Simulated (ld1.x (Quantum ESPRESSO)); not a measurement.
## As (Z = 33): excitation energies, all-electron against PAW

* Element: As (Z = 33)
* Generator: ld1.x (Quantum ESPRESSO) 7.5
* Type: PAW
* Functional: LDA (PZ)
* Relativity: scalar-relativistic
* Frozen core: [Ne]
* Valence charge: 23
* Reference configuration: 3s2 3p6 3d10 4s2 4p2.5 (charge +0.5)
* Partial waves: 3s (bound): rcut 0.90, rcutus 1.15 bohr; 4s (bound): rcut 0.90, rcutus 1.15 bohr; 3p (bound): rcut 1.05, rcutus 1.20 bohr; 4p (bound): rcut 1.05, rcutus 1.20 bohr; 3d (bound): rcut 0.55, rcutus 0.65 bohr; 3d channel at -2.5 Ry: rcut 0.55, rcutus 0.65 bohr
* Local potential: all-electron potential smoothed inside 1.10 bohr (lloc = -1)
* Core correction: a·sin(br)/r model core, default radius (ld1.x builds one for every PAW set, though the input has nlcc=.false.)
* Augmentation charge: PSQ, inside the norm-conserving radii

Energies are relative to the spin-unpolarised reference configuration 3s2 3p6 3d10 4s2 4p2.5; without spin polarisation the order of configurations can differ from experiment. Spin-polarised rows fill each open shell by Hund’s rule, majority spin first.

Its overlap operator is not positive definite in a basis up to 400 Ry (lowest eigenvalue s -0.12), so the file is unfit for use: the generalised eigenproblem breaks down once the basis is large enough, and its test numbers describe a broken file.

```csv
valence configuration,charge,ΔE all-electron (eV),error AE − PS (meV)
3s2 3p6 3d10 4s2 4p3,0,-3.637,+0.5
3s2 3p6 3d10 4s2 4p2,+1,5.689,-0.4
3s2 3p6 3d10 4s2 4p1,+2,23.851,-0.6
3s2 3p6 3d10 4s0 4p5,0,15.569,+35
3s2 3p6 3d9 4s2 4p3,+1,47.456,+84
3s2 3p6 3d10 4s2 4p3.3,-0.3,-4.915,+0.5
3s2 3p6 3d10 4s1 4p4,0,5.846,+6.6
3s2 3p6 3d10 4s2 4p2.5 (spin-polarised),+0.5,-1.025,+1.0
3s2 3p6 3d10 4s2 4p3 (spin-polarised),0,-4.961,+1.6
```

Levels in the configuration 3s2 3p6 3d9 4s2 4p3:

```
level  all-electron (eV)  pseudo (eV)
   3s           -211.225     -210.976
   3p           -154.909     -154.657
   3d            -61.914      -61.662
   4s            -26.364      -26.281
   4p            -15.390      -15.416
```

The ghost test of this file was not conclusive.

Cost: the run behind this took 2.3 s on one thread (processor not recorded).
